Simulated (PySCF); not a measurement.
Labels have come off several samples. The candidates:

A. `C1(=O)[C@@](C)(F)CC=C1`
B. `N#C/C=C\[C@]12C=C[C@H](C=C1)C2`
C. `InChI=1S/C10H9N/c1-8-6-9-4-2-3-5-10(9)11-7-8/h2-7H,1H3`
D. `FC(CC(=C)C)=C=O`

Spectrum 1. ¹³C{¹H} NMR (computed): δ 169.3 (CH), 157.6 (CH), 153.3 (CH), 121.5 (C), 107.3 (CH), 83.6 (CH2), 65.4 (C), 54.4 (CH).

Spectrum 2. ¹³C{¹H} NMR (computed): δ 208.1 (C, d, J = 15.7 Hz), 170.2 (CH, d, J = 2.4 Hz), 139.8 (CH, d, J = 2.1 Hz), 94.0 (C, d, J = 238.3 Hz), 48.0 (CH2, d, J = 26.1 Hz), 24.7 (CH3, d, J = 26.7 Hz).

Spectrum 3. ¹³C{¹H} NMR (computed): δ 257.7 (C), 156.5 (C), 127.7 (C), 118.8 (CH2), 41.4 (CH2), 26.6 (CH3).

Spectrum 4. ¹³C{¹H} NMR (computed): δ 156.5 (CH), 151.0 (C), 140.6 (CH), 138.2 (CH), 135.2 (C), 134.0 (CH), 132.7 (CH), 132.2 (CH), 132.0 (C), 21.4 (CH3).

Rapidly exchanging positions averaged, non-relativistic, a single conformation, gas phase. Spin–spin couplings from B3LYP/pcJ-1 (spin–dipole term left out of most H,H and C,H couplings); structure optimised with GFN2-xTB; shielding tensors at PBE0/pcSseg-1 (GIAO); PySCF 2.14.0 with density-fitted response routines.

Chemical shifts δ = σref − σ; TMS for ¹³C, all at this level. Splittings of carbon signals by F and P are missing where no couplings were computed. One-bond C–F couplings are unscaled and too large by tens of Hz. Shifts are as computed. Against solution values, carbons near 30 ppm lie about +3 ppm off and those near 130 ppm about +5 ppm. Of 1211 compounds with measured shifts, 218 miss one by over three times the rms of a fit or turn the order of signals round; such compounds aren't used in these exercises.

**Question.** Match each spectrum to its structure.

**Answer.** 1–B, 2–A, 3–D, 4–C.

- Spectrum 1 (B): 8 ¹³C signals; δC 157.6 is an alkene CH; δC 153.3 is an alkene CH.
- Spectrum 2 (A): 6 ¹³C signals; δC 208.1 is a ketone carbonyl carbon; δC 170.2 is a β carbon of a C=C–C=O unit.
- Spectrum 3 (D): 6 ¹³C signals; δC 156.5 is a fully substituted alkene carbon; δC 118.8 is a terminal =CH2 carbon.
- Spectrum 4 (C): 10 ¹³C signals; δC 156.5 is an aromatic CH next to a ring nitrogen; δC 138.2 is an aromatic CH.

Wall time of the runs: PBE0/pcSseg-1 NMR shielding (4 runs, 15 to 20 atoms), 21 to 81 s each; B3LYP/pcJ-1 indirect spin-spin coupling (15 atoms), 1.9 min. They ran on one thread of Arm Neoverse V2 (where recorded). Each time covers all that its run computed. Some hosts were shared with other jobs.
